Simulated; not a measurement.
Reactions of `CO[SiH](C)F`.

Computed with an electronic-structure code on PBE0-D4/def2-TZVP structures; ΔE is electronic, products minus reactants. CBS: MP2 limit from def2 TZ/QZ plus the TZ coupled-cluster correction, frozen cores. This one scheme is used for every species. Functionals use def2-TZVPP. Triplets are unrestricted, without spin–orbit coupling. One conformer a species, not always the lowest.

| reaction | CCSD(T)/CBS(def2) (kJ/mol) |
| --- | --- |
| `CO[SiH](C)F` + `[OH][AlH2]` → `C[SiH](F)[O][AlH2]` + CH₃OH | ? |
| `CO[SiH](C)F` + H₂ → `C[SiH2]F` + CH₃OH | 101 |
| `CO[SiH](C)F` → `[CH2]` (triplet) + `C[SiH](O)F` | 381 |
| `CO[SiH](C)F` + orthosilicic acid → `CO[SiH](C)O[Si](O)(O)O` + H–F | 25 |
| `CO[SiH](C)F` + `O[SiH2]F` → `CO[SiH](F)O[SiH2]F` + CH₄ | ? |
| `CO[SiH](C)F` → `C[SiH2]F` + `C=O` | 225 |
| `CO[SiH](C)F` + H₂S → `CO[SiH](F)S` + CH₄ | ? |
| `CO[SiH](C)F` → `COC[SiH2]F` | 230 |
| `CO[SiH](C)F` + `C#C[SiH](F)OC` → `CO[Si@H](F)C#C[Si@@H](F)OC` + CH₄ | -39 |
| `CO[SiH](C)F` + SiH₄ → `CO[SiH](C)[SiH3]` + H–F | 168 |

Fill in the missing values. (An estimate is asked.)

Computed: `CO[SiH](C)F` + `[OH][AlH2]` → `C[SiH](F)[O][AlH2]` + CH₃OH: -21.3 kJ/mol; `CO[SiH](C)F` + `O[SiH2]F` → `CO[SiH](F)O[SiH2]F` + CH₄: -131.4 kJ/mol; `CO[SiH](C)F` + H₂S → `CO[SiH](F)S` + CH₄: -56.3 kJ/mol.

Largest T1 diagnostic: 0.015, for `C=O`.

Wall-clock times of runs on species here: PBE0-D4/def2-TZVP vibrational analysis (16 runs), 0.15 s to 4.1 min each. They ran on 2 to 4 threads of various AMD EPYC, Arm Neoverse and Intel Xeon processors (where recorded). Some shared hosts; development build.
